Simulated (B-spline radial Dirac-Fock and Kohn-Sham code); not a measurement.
# Core and valence levels of U⁶²⁺

System: the U⁶²⁺ ion, configuration 1s2 2s2 2p6 3s2 3p6 3d10 4s2; nuclear rms radius 5.8571 fm (A = 238).

These are calculated numbers from a radial B-spline solver; the model is Dirac-Fock energy differences between relaxed states, corrected for Breit and QED terms. Correlation and solid-state effects are left out. Energies are counted from the vacuum level.

All terms are in eV, carry their sign (relaxation lowers the binding energy) and add up to the binding energy; ⟨r⟩ is the mean radius of the orbital in the initial state.

| subshell | −ε (Koopmans) | relaxation | Gaunt | retardation | QED | binding energy | ⟨r⟩ (bohr) |
| --- | --- | --- | --- | --- | --- | --- | --- |
| K | 120320.0 | -59.52 | -528.32 | 50.07 | -256.33 | 119525.9 | 0.014 |
| L1 | 25731.6 | -21.49 | -65.78 | 5.20 | -42.66 | 25606.9 | 0.056 |
| L2 | 24938.3 | -26.50 | -109.95 | 10.45 | -3.44 | 24808.9 | 0.046 |
| L3 | 21087.1 | -21.32 | -70.27 | 16.59 | -5.66 | 21006.5 | 0.056 |
| M1 | 9205.3 | -3.67 | -15.09 | 1.38 | -10.49 | 9177.4 | 0.144 |
| M2 | 8853.1 | -4.56 | -24.29 | 2.08 | -1.22 | 8825.1 | 0.135 |
| M3 | 7915.8 | -3.39 | -15.50 | 3.80 | -1.67 | 7899.1 | 0.152 |
| M4 | 7388.7 | -4.96 | -11.72 | 1.27 | 0.63 | 7373.9 | 0.131 |
| M5 | 7197.0 | -4.43 | -8.64 | 1.38 | 0.15 | 7185.5 | 0.136 |
| N1 | 4521.4 | -0.34 | -5.42 | 0.61 | -3.60 | 4512.6 | 0.286 |

For the deepest level, K (1s), the Breit terms make up -0.400 % of the binding energy, QED -0.214 % and orbital relaxation -0.050 %.

Spin-orbit splittings: 2p 3802.4 eV, 3p 926.1 eV, 3d 188.4 eV.

Going to the tabulated ground configuration of the next ion removes an electron from N1 (4s), computed at 4512.6 eV. NIST lists 4513 ± 15 eV as the ionisation energy of this species (theoretical), +0.36 eV from the computed value, within the stated uncertainty.
